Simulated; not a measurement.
Level of theory: PBE0-D3(BJ)/def2-TZVP. In this run the bonds changed from the drawn structure [AlH2][Ge][SiH3]. No frequencies were computed at this level; a stability line speaks of the orbitals, not of the geometry.

Input:
```yaml
crystal:
  periodic: [false, false, false]
  atoms:
    - { symbol: Al, position_ang: [1.736389, 0.432542, -0.096862] }
    - { symbol: Ge, position_ang: [-0.12029, 1.91277, 0.664295] }
    - { symbol: Si, position_ang: [-1.343105, -0.168055, 0.538532] }
    - { symbol: H, position_ang: [2.017612, -1.028266, 0.415662] }
    - { symbol: H, position_ang: [2.865999, 0.728498, -1.153077] }
    - { symbol: H, position_ang: [-2.005146, -0.172696, -0.7839] }
    - { symbol: H, position_ang: [-2.449893, -0.211292, 1.514151] }
    - { symbol: H, position_ang: [-0.701561, -1.493498, 0.654777] }
basis:
  gaussian: { orbitals: def2-tzvp }
hamiltonian:
  xc: pbe0
  dispersion: d3bj
relax:
  max_steps: 150
```

Output:

```
[...]
relax step   7: F+E_penalty+E_count = -71059.68036670 eV  Δ(F+E_penalty+E_count) = -2.024e-2 eV  max|allowed force component| = 2.988e-1 eV/Å  Δτ_max = 0.1951 Å  (29 SCF iters, accepted)
these checks for a lower state are left out or cut short: starts, cluster_reference, orbital_swaps, neighbouring_geometries, increment
1168 factors; their error is unknown
mean field evaluation 64: about -71059.5242 eV, gradient 1.5e-5 eV
mean field -71059.52420791 eV, -2611.3893487652 hartree, gradient 1.5e-5 eV, S^2 0.000000; 0 other end points of the search recorded, 0 dependent functions left out
reference -71059.52424361 eV, -2611.3893500771 hartree; 32, 32 occupied and 120, 120 virtual orbitals, 1168 factors
relax step   8: F+E_penalty+E_count = -71059.70162407 eV  Δ(F+E_penalty+E_count) = -2.126e-2 eV  max|allowed force component| = 2.324e-1 eV/Å  Δτ_max = 0.1961 Å  (30 SCF iters, accepted)
these checks for a lower state are left out or cut short: starts, cluster_reference, orbital_swaps, neighbouring_geometries, increment
1168 factors; their error is unknown
mean field -71059.53920522 eV, -2611.3898999062 hartree, gradient 1.8e-5 eV, S^2 0.000000; 0 other end points of the search recorded, 0 dependent functions left out
reference -71059.53924069 eV, -2611.3899012098 hartree; 32, 32 occupied and 120, 120 virtual orbitals, 1168 factors
relax step   9: F+E_penalty+E_count = -71059.71862714 eV  Δ(F+E_penalty+E_count) = -1.700e-2 eV  max|allowed force component| = 1.255e-1 eV/Å  Δτ_max = 0.1990 Å  (30 SCF iters, accepted)
these checks for a lower state are left out or cut short: starts, cluster_reference, orbital_swaps, neighbouring_geometries, increment
1168 factors; their error is unknown
mean field -71059.55860671 eV, -2611.3906128979 hartree, gradient 1.3e-5 eV, S^2 0.000000; 0 other end points of the search recorded, 0 dependent functions left out
reference -71059.55864187 eV, -2611.3906141900 hartree; 32, 32 occupied and 120, 120 virtual orbitals, 1168 factors
relax step  10: F+E_penalty+E_count = -71059.74123925 eV  Δ(F+E_penalty+E_count) = -2.261e-2 eV  max|allowed force component| = 2.352e-1 eV/Å  Δτ_max = 0.1979 Å  (32 SCF iters, accepted)
these checks for a lower state are left out or cut short: starts, cluster_reference, orbital_swaps, neighbouring_geometries, increment
1168 factors; their error is unknown
mean field -71059.58044530 eV, -2611.3914154514 hartree, gradient 1.9e-5 eV, S^2 0.000000; 0 other end points of the search recorded, 0 dependent functions left out
reference -71059.58048020 eV, -2611.3914167338 hartree; 32, 32 occupied and 120, 120 virtual orbitals, 1168 factors
relax step  11: F+E_penalty+E_count = -71059.76523282 eV  Δ(F+E_penalty+E_count) = -2.399e-2 eV  max|allowed force component| = 2.377e-1 eV/Å  Δτ_max = 0.1902 Å  (30 SCF iters, accepted)
these checks for a lower state are left out or cut short: starts, cluster_reference, orbital_swaps, neighbouring_geometries, increment
1168 factors; their error is unknown
mean field -71059.60429001 eV, -2611.3922917281 hartree, gradient 9.1e-6 eV, S^2 0.000000; 0 other end points of the search recorded, 0 dependent functions left out
reference -71059.60432453 eV, -2611.3922929967 hartree; 32, 32 occupied and 120, 120 virtual orbitals, 1168 factors
relax step  12: F+E_penalty+E_count = -71059.79161281 eV  Δ(F+E_penalty+E_count) = -2.638e-2 eV  max|allowed force component| = 4.903e-1 eV/Å  Δτ_max = 0.1929 Å  (32 SCF iters, accepted)
these checks for a lower state are left out or cut short: starts, cluster_reference, orbital_swaps, neighbouring_geometries, increment
1168 factors; their error is unknown
mean field evaluation 96: about -71059.6156 eV, gradient 1.8e-1 eV
mean field -71059.61589157 eV, -2611.3927180775 hartree, gradient 2.1e-5 eV, S^2 0.000000; 0 other end points of the search recorded, 0 dependent functions left out
reference -71059.61592639 eV, -2611.3927193571 hartree; 32, 32 occupied and 120, 120 virtual orbitals, 1168 factors
relax step  13: F+E_penalty+E_count = -71059.80365591 eV  Δ(F+E_penalty+E_count) = -1.204e-2 eV  max|allowed force component| = 2.627e-1 eV/Å  Δτ_max = 0.1837 Å  (32 SCF iters, accepted)
these checks for a lower state are left out or cut short: starts, cluster_reference, orbital_swaps, neighbouring_geometries, increment
1168 factors; their error is unknown
mean field -71059.62855477 eV, -2611.3931834414 hartree, gradient 8.5e-6 eV, S^2 0.000000; 0 other end points of the search recorded, 0 dependent functions left out
reference -71059.62858959 eV, -2611.3931847214 hartree; 32, 32 occupied and 120, 120 virtual orbitals, 1168 factors
relax step  14: F+E_penalty+E_count = -71059.81617649 eV  Δ(F+E_penalty+E_count) = -1.252e-2 eV  max|allowed force component| = 8.985e-2 eV/Å  Δτ_max = 0.1003 Å  (32 SCF iters, accepted)
these checks for a lower state are left out or cut short: starts, cluster_reference, orbital_swaps, neighbouring_geometries, increment
1168 factors; their error is unknown
mean field -71059.63089196 eV, -2611.3932693317 hartree, gradient 2.0e-5 eV, S^2 0.000000; 0 other end points of the search recorded, 0 dependent functions left out
reference -71059.63092678 eV, -2611.3932706116 hartree; 32, 32 occupied and 120, 120 virtual orbitals, 1168 factors
relax step  15: F+E_penalty+E_count = -71059.81852958 eV  Δ(F+E_penalty+E_count) = -2.353e-3 eV  max|allowed force component| = 1.217e-1 eV/Å  Δτ_max = 0.0860 Å  (30 SCF iters, accepted)
these checks for a lower state are left out or cut short: starts, cluster_reference, orbital_swaps, neighbouring_geometries, increment
1168 factors; their error is unknown
mean field -71059.63362429 eV, -2611.3933697431 hartree, gradient 7.8e-5 eV, S^2 0.000000; 0 other end points of the search recorded, 0 dependent functions left out
reference -71059.63365917 eV, -2611.3933710248 hartree; 32, 32 occupied and 120, 120 virtual orbitals, 1168 factors
relax step  16: F+E_penalty+E_count = -71059.82114265 eV  Δ(F+E_penalty+E_count) = -2.613e-3 eV  max|allowed force component| = 4.265e-2 eV/Å  Δτ_max = 0.0212 Å  (28 SCF iters, accepted)
these checks for a lower state are left out or cut short: starts, cluster_reference, orbital_swaps, neighbouring_geometries, increment
1168 factors; their error is unknown
mean field -71059.63418333 eV, -2611.3933902872 hartree, gradient 7.7e-5 eV, S^2 0.000000; 0 other end points of the search recorded, 0 dependent functions left out
reference -71059.63421817 eV, -2611.3933915678 hartree; 32, 32 occupied and 120, 120 virtual orbitals, 1168 factors
relax step  17: F+E_penalty+E_count = -71059.82164441 eV  Δ(F+E_penalty+E_count) = -5.018e-4 eV  max|allowed force component| = 1.560e-2 eV/Å  Δτ_max = 0.0160 Å  (28 SCF iters, accepted)
these checks for a lower state are left out or cut short: starts, cluster_reference, orbital_swaps, neighbouring_geometries, increment
1168 factors; their error is unknown
mean field evaluation 128: about -71059.6344 eV, gradient 2.6e-5 eV
mean field -71059.63436835 eV, -2611.3933970868 hartree, gradient 7.7e-5 eV, S^2 0.000000; 0 other end points of the search recorded, 0 dependent functions left out
reference -71059.63440318 eV, -2611.3933983667 hartree; 32, 32 occupied and 120, 120 virtual orbitals, 1168 factors
relax step  18: F+E_penalty+E_count = -71059.82180884 eV  Δ(F+E_penalty+E_count) = -1.644e-4 eV  max|allowed force component| = 1.220e-2 eV/Å  Δτ_max = 0.0164 Å  (28 SCF iters, accepted)
these checks for a lower state are left out or cut short: starts, cluster_reference, orbital_swaps, neighbouring_geometries, increment
1168 factors; their error is unknown
mean field -71059.63165121 eV, -2611.3932972336 hartree, gradient 8.1e-5 eV, S^2 0.000000; 0 other end points of the search recorded, 0 dependent functions left out
reference -71059.63168605 eV, -2611.3932985140 hartree; 32, 32 occupied and 120, 120 virtual orbitals, 1168 factors
relax step  19: F+E_penalty+E_count = -71059.81933198 eV  Δ(F+E_penalty+E_count) = +2.477e-3 eV  max|allowed force component| = 1.645e-1 eV/Å  Δτ_max = 0.0212 Å  (29 SCF iters, rejected (line search))
these checks for a lower state are left out or cut short: starts, cluster_reference, orbital_swaps, neighbouring_geometries, increment
1168 factors; their error is unknown
mean field -71059.63452173 eV, -2611.3934027235 hartree, gradient 7.6e-5 eV, S^2 0.000000; 0 other end points of the search recorded, 0 dependent functions left out
reference -71059.63455657 eV, -2611.3934040037 hartree; 32, 32 occupied and 120, 120 virtual orbitals, 1168 factors
relax step  20: F+E_penalty+E_count = -71059.82192210 eV  Δ(F+E_penalty+E_count) = -1.133e-4 eV  max|allowed force component| = 8.849e-3 eV/Å  Δτ_max = 0.0106 Å  (28 SCF iters, accepted)
these checks for a lower state are left out or cut short: starts, cluster_reference, orbital_swaps, neighbouring_geometries, increment
1168 factors; their error is unknown
mean field -71059.63469199 eV, -2611.3934089802 hartree, gradient 8.3e-5 eV, S^2 0.000000; 0 other end points of the search recorded, 0 dependent functions left out
reference -71059.63472682 eV, -2611.3934102602 hartree; 32, 32 occupied and 120, 120 virtual orbitals, 1168 factors
relax step  21: F+E_penalty+E_count = -71059.82207689 eV  Δ(F+E_penalty+E_count) = -1.548e-4 eV  max|allowed force component| = 2.008e-2 eV/Å  Δτ_max = 0.0216 Å  (27 SCF iters, accepted)
these checks for a lower state are left out or cut short: starts, cluster_reference, orbital_swaps, neighbouring_geometries, increment
1168 factors; their error is unknown
mean field -71059.63493241 eV, -2611.3934178156 hartree, gradient 1.5e-5 eV, S^2 0.000000; 0 other end points of the search recorded, 0 dependent functions left out
reference -71059.63496724 eV, -2611.3934190957 hartree; 32, 32 occupied and 120, 120 virtual orbitals, 1168 factors
relax step  22: F+E_penalty+E_count = -71059.82224683 eV  Δ(F+E_penalty+E_count) = -1.699e-4 eV  max|allowed force component| = 1.791e-2 eV/Å  Δτ_max = 0.0367 Å  (32 SCF iters, accepted)
these checks for a lower state are left out or cut short: starts, cluster_reference, orbital_swaps, neighbouring_geometries, increment
1168 factors; their error is unknown
mean field -71059.63497414 eV, -2611.3934193492 hartree, gradient 1.2e-5 eV, S^2 0.000000; 0 other end points of the search recorded, 0 dependent functions left out
reference -71059.63500898 eV, -2611.3934206294 hartree; 32, 32 occupied and 120, 120 virtual orbitals, 1168 factors
relax step  23: F+E_penalty+E_count = -71059.82222611 eV  Δ(F+E_penalty+E_count) = +2.072e-5 eV  max|allowed force component| = 1.633e-2 eV/Å  Δτ_max = 0.0383 Å  (32 SCF iters, rejected (line search))
these checks for a lower state are left out or cut short: starts, cluster_reference, orbital_swaps, neighbouring_geometries, increment
1168 factors; their error is unknown
mean field evaluation 160: about -71059.3179 eV, gradient 3.4e-3 eV
mean field -71059.63501410 eV, -2611.3934208175 hartree, gradient 7.5e-5 eV, S^2 0.000000; 0 other end points of the search recorded, 0 dependent functions left out
reference -71059.63504893 eV, -2611.3934220975 hartree; 32, 32 occupied and 120, 120 virtual orbitals, 1168 factors
relax step  24: F+E_penalty+E_count = -71059.82233276 eV  Δ(F+E_penalty+E_count) = -8.593e-5 eV  max|allowed force component| = 1.019e-2 eV/Å  Δτ_max = 0.0188 Å  (29 SCF iters, accepted)
these checks for a lower state are left out or cut short: starts, cluster_reference, orbital_swaps, neighbouring_geometries, increment
1168 factors; their error is unknown
mean field -71059.63497859 eV, -2611.3934195125 hartree, gradient 7.3e-5 eV, S^2 0.000000; 0 other end points of the search recorded, 0 dependent functions left out
reference -71059.63501341 eV, -2611.3934207922 hartree; 32, 32 occupied and 120, 120 virtual orbitals, 1168 factors
relax step  25: F+E_penalty+E_count = -71059.82231907 eV  Δ(F+E_penalty+E_count) = +1.369e-5 eV  max|allowed force component| = 1.064e-2 eV/Å  Δτ_max = 0.0167 Å  (29 SCF iters, rejected (line search))
these checks for a lower state are left out or cut short: starts, cluster_reference, orbital_swaps, neighbouring_geometries, increment
1168 factors; their error is unknown
mean field -71059.63502609 eV, -2611.3934212583 hartree, gradient 7.2e-5 eV, S^2 0.000000; 0 other end points of the search recorded, 0 dependent functions left out
reference -71059.63506092 eV, -2611.3934225384 hartree; 32, 32 occupied and 120, 120 virtual orbitals, 1168 factors
relax step  26: F+E_penalty+E_count = -71059.82234907 eV  Δ(F+E_penalty+E_count) = -1.631e-5 eV  max|allowed force component| = 2.270e-3 eV/Å  Δτ_max = 0.0082 Å  (29 SCF iters, accepted)
1168 factors; their error is unknown
mean field -71059.63502609 eV, -2611.3934212583 hartree, gradient 7.2e-5 eV, S^2 0.000000; 1 other end points of the search recorded, 0 dependent functions left out
reference -71059.63506092 eV, -2611.3934225384 hartree; 32, 32 occupied and 120, 120 virtual orbitals, 1168 factors
Total energy: -71059.82238390 eV, -2611.4003065308 hartree
Atom 0 at     1.472404     0.143798     0.128785 Å, force     0.001879    -0.000682     0.001375 eV/Å
Atom 1 at     0.029231     2.087590     0.904523 Å, force    -0.000400     0.001110     0.000226 eV/Å
Atom 2 at    -1.207434     0.044823     0.346314 Å, force    -0.001393     0.002270     0.000086 eV/Å
Atom 3 at     2.073767    -0.819715     1.242576 Å, force    -0.001199     0.000851    -0.001620 eV/Å
Atom 4 at     1.833110     0.048946    -1.417328 Å, force    -0.001611    -0.000636     0.000928 eV/Å
Atom 5 at    -2.102601     0.159081    -0.834832 Å, force     0.001617    -0.001066     0.001869 eV/Å
Atom 6 at    -1.889694    -0.611562     1.492137 Å, force     0.001240    -0.000238    -0.002241 eV/Å
Atom 7 at    -0.208777    -1.052957    -0.108597 Å, force    -0.000132    -0.001609    -0.000624 eV/Å
Dipole moment:    -0.174523     0.112157     0.052162 e Å
```

Cost: about 120 core-seconds (a rough figure).
